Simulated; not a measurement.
`PO[AsH2]` + `C[SiH2][GeH2][CH3]` → `[CH3][GeH2][SiH2]P` + `CO[AsH2]`  (redistribution)

Gas-phase electronic energies from the program, PBE0-D4/def2-TZVP geometries. CCSD(T)/CBS is the MP2 limit (def2-TZVPP, def2-QZVPP) plus CCSD(T) − MP2 in def2-TZVPP, frozen cores. Functionals use def2-TZVPP. B3LYP here is the variant with VWN-RPA as its local correlation; programs differ in this. For As, Ge outer-core shells are correlated without core-valence functions, which leaves a few kJ/mol of doubt a bond. Scalar relativity is left out up to krypton. Each species was taken in one conformer, which may not be the lowest.

```
             level  ΔE (kcal/mol)  difference from CCSD(T)/CBS
            PBE-D4            7.2                         -3.5
          B3LYP-D4           10.2                         -0.5
           ωB97X-V           10.2                         -0.5
            B2PLYP           11.1                          0.4
            r2SCAN            9.2                         -1.5
     HF/def2-TZVPP           12.6                          1.9
SCS-MP2/def2-TZVPP           11.7                          1.0
    MP2/def2-QZVPP           11.8                          1.1
SCS-MP2/def2-QZVPP           12.4                          1.7
    CCSD/CBS(def2)           11.3                          0.6
       CCSD(T)/CBS           10.7                            0
```

Largest T1 diagnostic among the species: 0.013.

From PBE to PBE0 (25 % exact exchange), in def2-TZVPP and without D4, ΔE moves by +0.7 kcal/mol. In def2-TZVPP, CCSD(T) changes the Hartree–Fock value by −2.7 kcal/mol (the triples alone add −0.6 kcal/mol) and MP2 changes it by −1.5 kcal/mol.

CCSD(T)/CBS has its own doubt, a few kJ/mol and more with outer-core shells, so smaller differences from it don't rank the levels.

Wall times of runs on species here (7 to 14 atoms): PBE0-D4/def2-TZVPP single point (4 runs), 2.4 to 23 s each on 2 to 4 threads, plus one NVIDIA H100 GPU for one of the runs; PBE0-D4/def2-TZVP vibrational analysis (2 runs), 77 to 78 s each on 2 threads. They ran on various AMD EPYC and Arm Neoverse processors (where recorded). Some hosts and some GPUs were shared, and the program was a development build.
